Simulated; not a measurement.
```yaml
crystal:
  periodic: [false, false, false]
  atoms:
    - {symbol: Ti, position_ang: [0.038432, -0.140178, -0.714343]}
    - {symbol: C, position_ang: [-1.174286, -0.162599, 1.414310]}
    - {symbol: C, position_ang: [-0.446162, 1.086176, 1.510869]}
    - {symbol: C, position_ang: [0.885836, 0.712253, 1.574211]}
    - {symbol: C, position_ang: [1.002401, -0.543786, 1.597330]}
    - {symbol: C, position_ang: [-0.246186, -1.261204, 1.343106]}
    - {symbol: H, position_ang: [-2.277428, -0.322720, 1.431662]}
    - {symbol: H, position_ang: [-0.833885, 2.077233, 1.470367]}
    - {symbol: H, position_ang: [1.792574, 1.477334, 1.440969]}
    - {symbol: H, position_ang: [1.847832, -1.208157, 1.409364]}
    - {symbol: H, position_ang: [-0.545549, -2.328086, 1.484453]}
    - {symbol: N, position_ang: [1.776099, 0.124868, -1.537517]}
    - {symbol: H, position_ang: [1.929939, 0.556103, -2.201612]}
    - {symbol: H, position_ang: [2.592408, -0.352363, -1.148641]}
    - {symbol: N, position_ang: [-0.696909, 1.367887, -1.441892]}
    - {symbol: H, position_ang: [-0.789365, 2.519350, -1.239550]}
    - {symbol: H, position_ang: [-1.400704, 1.605927, -2.229303]}
    - {symbol: N, position_ang: [-0.916373, -1.356348, -1.463717]}
    - {symbol: H, position_ang: [-0.540189, -1.928001, -2.274673]}
    - {symbol: H, position_ang: [-1.778194, -2.121992, -1.019307]}
basis:
  gaussian: {orbitals: def2-SVPD}
hamiltonian: {xc: {name: r2SCANh}}
scf: {omitted_lower_state_checks: [starts]}
output: {forces: true}
```

```sh
$ dft run in.yaml --threads 4 --pin off --events-out ev --progress --plain --max-ram 4787MiB
```

Shortened log:

```
Functional definition: r2SCANh
2484 factors; their error is unknown
mean field evaluation 1: about -32902.1572 eV, gradient 1.1e2 eV
mean field evaluation 2: about -32651.0171 eV, gradient 3.9e2 eV
mean field evaluation 4: about -32919.0451 eV, gradient 7.9e1 eV
mean field evaluation 8: about -32930.9711 eV, gradient 1.0e0 eV
mean field evaluation 16: about -32930.9201 eV, gradient 1.0e-2 eV
mean field -32930.92010909 eV, -1210.1889926297 hartree, gradient 3.5e-5 eV, S^2 0.000000; 0 other end points of the search recorded, 0 dependent functions left out
reference -32930.92013366 eV, -1210.1889935327 hartree; 42, 42 occupied and 240, 240 virtual orbitals, 2484 factors
Total energy: -32930.92013366 eV, -1210.1889935327 hartree
Atom 0 at     0.038432    -0.140178    -0.714343 Å, force     3.150939     3.945714     4.016518 eV/Å
Atom 1 at    -1.174286    -0.162599     1.414310 Å, force    -1.010229    -0.025366    -0.131109 eV/Å
Atom 2 at    -0.446162     1.086176     1.510869 Å, force    -2.007158    -1.924588    -0.512310 eV/Å
Atom 3 at     0.885836     0.712253     1.574211 Å, force     2.912780    10.024550    -0.603788 eV/Å
Atom 4 at     1.002401    -0.543786     1.597330 Å, force     1.437169   -11.508601    -1.900195 eV/Å
Atom 5 at    -0.246186    -1.261204     1.343106 Å, force    -0.816955     2.005515     1.757636 eV/Å
Atom 6 at    -2.277428    -0.322720     1.431662 Å, force     0.750041     0.495956    -0.202304 eV/Å
Atom 7 at    -0.833885     2.077233     1.470367 Å, force    -0.411152     0.652406    -0.031129 eV/Å
Atom 8 at     1.792574     1.477334     1.440969 Å, force    -2.063289    -1.721427     0.588429 eV/Å
Atom 9 at     1.847832    -1.208157     1.409364 Å, force     0.816714     0.666180     0.576241 eV/Å
Atom 10 at    -0.545549    -2.328086     1.484453 Å, force     0.663855     0.925295    -0.330801 eV/Å
Atom 11 at     1.776099     0.124868    -1.537517 Å, force    -3.638041   -11.333889    16.245227 eV/Å
Atom 12 at     1.929939     0.556103    -2.201612 Å, force     3.709988    10.302101   -15.601315 eV/Å
Atom 13 at     2.592408    -0.352363    -1.148641 Å, force    -0.252277     0.307909    -0.354394 eV/Å
Atom 14 at    -0.696909     1.367887    -1.441892 Å, force    -3.421193     7.221832    -2.456649 eV/Å
Atom 15 at    -0.789365     2.519350    -1.239550 Å, force     1.349546    -3.902468     0.567614 eV/Å
Atom 16 at    -1.400704     1.605927    -2.229303 Å, force     1.258301    -2.127092     1.069093 eV/Å
Atom 17 at    -0.916373    -1.356348    -1.463717 Å, force    -5.318430    -8.407124    -1.995530 eV/Å
Atom 18 at    -0.540189    -1.928001    -2.274673 Å, force    -0.504167     1.052924     0.992500 eV/Å
Atom 19 at    -1.778194    -2.121992    -1.019307 Å, force     3.393560     3.350171    -1.693734 eV/Å
Dipole moment:    -0.212416    -0.182603    -0.267498 e Å
Checks for a lower state left out: starts
```

Hardware: 4 threads of Arm Neoverse V1 on a shared host. Wall time 19 s, peak host memory 1 GiB.
